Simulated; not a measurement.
Reactions of CH₈ClNOSi₂ (`CN([SiH2]O)[SiH2]Cl`).

Calculated with an electronic-structure code (gas phase, PBE0-D4/def2-TZVP geometries, no zero-point term in ΔE). CBS: MP2 limit from def2 TZ/QZ plus the TZ coupled-cluster correction, frozen cores. This one scheme is used for every species. DFT in def2-TZVPP. Each species was taken in one conformer, which may not be the lowest.

```csv
reaction,CCSD(T)/CBS(def2) (eV)
`CN([SiH2]O)[SiH2]Cl` + `C=C1C=C1` → `C=C1C=C1C` + `O[SiH2]N[SiH2]Cl`,?
`CN([SiH2]O)[SiH2]Cl` + `O=CC(O)F` → `CN([SiH2]Cl)[SiH](O)F` + `O=CCO`,-2.30
`CN([SiH2]O)[SiH2]Cl` + `CCS` → `CCS[SiH2]Cl` + `CN[SiH2]O`,0.03
`CN([SiH2]O)[SiH2]Cl` + HCl → `CN([SiH2]Cl)[SiH2]Cl` + H₂O,-0.11
```

Fill in the missing values. (Best estimate.)

The program gave: `CN([SiH2]O)[SiH2]Cl` + `C=C1C=C1` → `C=C1C=C1C` + `O[SiH2]N[SiH2]Cl`: -0.77 eV.

Largest T1 diagnostic: 0.014, for `O=CC(O)F`.

Wall-clock times of runs on species here: PBE0-D4/def2-TZVP vibrational analysis (8 runs), 0.8 s to 3.7 min each. They ran on 2 to 4 threads of various Arm Neoverse and Intel Xeon processors (where recorded). Some shared hosts; development build.
